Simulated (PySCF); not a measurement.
# Ionisation of chlorodimethylborane

System: chlorodimethylborane, `CB(C)Cl` (C2H6BCl). Coordinates in Å; atoms count from 1 in this order:
```
C    -1.2461   -0.5237   -0.3268
B    -0.0391    0.4672   -0.2658
C     1.2823    0.1733    0.5153
Cl   -0.1811    2.0122   -1.1265
H    -1.8732   -0.4107   -1.2220
H    -0.9405   -1.5745   -0.2086
H    -1.8876   -0.2881    0.5443
H     1.8376    1.0716    0.8179
H     1.9362   -0.3934   -0.1754
H     1.1190   -0.4813    1.3854
```

Computed at ωB97X-D3(BJ)/ma-def2-TZVP // PBE0-D3(BJ)/def2-SVP with PySCF (density fitting, grid level 2). ωB97X-D3(BJ) is ωB97X-V with D3(BJ) in place of VV10. Thermal corrections: PBE0-D3(BJ)/def2-SVP frequencies, unscaled, ideal gas at 298.15 K and 1 bar, quasi-RRHO entropy.

Frontier levels of the parent: HOMO -10.81 eV, LUMO 0.65 eV.

Oxidation to the radical cation:
| Quantity | Value |
| --- | --- |
| Vertical ionisation energy (electronic) | 10.85 eV |
| Adiabatic ionisation energy (with zero-point energy) | 10.37 eV |
| Adiabatic, electronic part | 10.46 eV |
| Vertical gap at the product's structure | 9.61 eV |
| Inner reorganisation energy (four-point) | 1235 meV |
| Relaxation of product / of parent | 390 / 845 meV |
| ⟨S²⟩ of the product | 0.755 |
| Largest spin populations | C1 0.34, C3 0.34, Cl4 0.14, B2 0.12 |
| Largest changes of atomic charge | Cl4 0.31, C1 0.13, C3 0.13, H (on C3) 0.08 |
| Distances that move most (Å) | B2–Cl4 1.774 → 1.677; C1–B2 1.563 → 1.624; B2–C3 1.563 → 1.624; C3–H 1.099 → 1.108 |

Measured values (NIST Chemistry WebBook, evaluated or the median of agreeing entries): vertical ionisation energy 10.78 eV (computed 10.85, difference 0.07); adiabatic ionisation energy 10.20 eV (computed 10.37, difference 0.17).

Note: spin-orbit coupling is left out of the energies, which matters for open shells on the heavier atoms.

Structures, frequencies and single points took 6.9 min of wall time on 1 thread of Arm Neoverse V1 (shared host), launched as `OMP_NUM_THREADS=1 python redox_run.py task.json out`.
